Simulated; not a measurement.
Mc, 115 electrons, occupied as [Rn] 5f14 6d7 7s2 7p6 (a chosen configuration; the ground configuration is not known). All-electron calculation, Dirac Kohn-Sham, PBE, spin-unpolarised, spherical densities, finite nucleus; open shells fill j = l - 1/2 first; Fermi nuclear charge, rms radius 6.1 fm (estimated from 0.836 A^(1/3) + 0.57 fm). Program: a radial shooting solver on a logarithmic mesh with Libxc functionals.

Unscreened Slater integrals over Kohn-Sham orbitals (hartree). Large and small components are both included.

F0(7p3/2,7p3/2): 0.29346
F2(7p3/2,7p3/2): 0.15835
F0(7p3/2,7p1/2): 0.33185
G2(7p3/2,7p1/2): 0.14364
F0(7p3/2,7s1/2): 0.34521
G1(7p3/2,7s1/2): 0.14264
F0(7p3/2,6d5/2): 0.36202
F2(7p3/2,6d5/2): 0.11943
G1(7p3/2,6d5/2): 0.043634
G3(7p3/2,6d5/2): 0.037383
F0(7p1/2,7p1/2): 0.39901
F0(7p1/2,7s1/2): 0.42658
G1(7p1/2,7s1/2): 0.28813
F0(7p1/2,6d5/2): 0.46546
G3(7p1/2,6d5/2): 0.10641
F0(7s1/2,7s1/2): 0.46249
F0(7s1/2,6d5/2): 0.51797
G2(7s1/2,6d5/2): 0.17893
F0(6d5/2,6d5/2): 0.62409
F2(6d5/2,6d5/2): 0.33691
F4(6d5/2,6d5/2): 0.22890

The calculation behind this took 0.31 s of wall time on one thread (processor not recorded).
